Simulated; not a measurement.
Polarisability of the radon ion Rn6+, [Hg], at imaginary frequency. Calculated with a radial shooting solver on a logarithmic mesh with Libxc functionals: non-relativistic Kohn-Sham, exchange-only LDA, spin-polarised, spherical densities, point nucleus; relativity is left out, which matters for an element this heavy. Response by self-consistent Sternheimer equations with the Hartree and adiabatic exchange-only LDA kernel.

w (hartree),alpha1(iw) (bohr^3),alpha2(iw) (bohr^5)
0.00266,6.893,13.98
0.0143,6.890,13.98
0.0360,6.869,13.97
0.0697,6.804,13.93
0.118,6.645,13.85
0.186,6.318,13.65
0.280,5.743,13.27
0.413,4.895,12.52
0.605,3.878,11.23
0.892,2.895,9.215
1.35,2.081,6.648
2.12,1.415,4.102
3.59,0.8217,2.129
6.94,0.3454,0.8319
17.5,0.08914,0.1729

Static values: alpha1 = 6.893 bohr^3 (1.022 angstrom^3; uncoupled 13.48), alpha2 = 13.98 bohr^5, alpha3 = 61.32 bohr^7. C6 = 29.24, C8 = 371.9, triple-dipole C9 = 131.0 atomic units. One-pole (London) frequency 4 C6 / (3 alpha1^2) = 0.820 hartree, against 2.784 for minus the highest occupied eigenvalue. The dipole shielding factor is 0.930, as the force sum rule N/Z = 0.930 demands.

Timing: the calculation behind this took 1.8 s of wall time on one thread (processor not recorded).
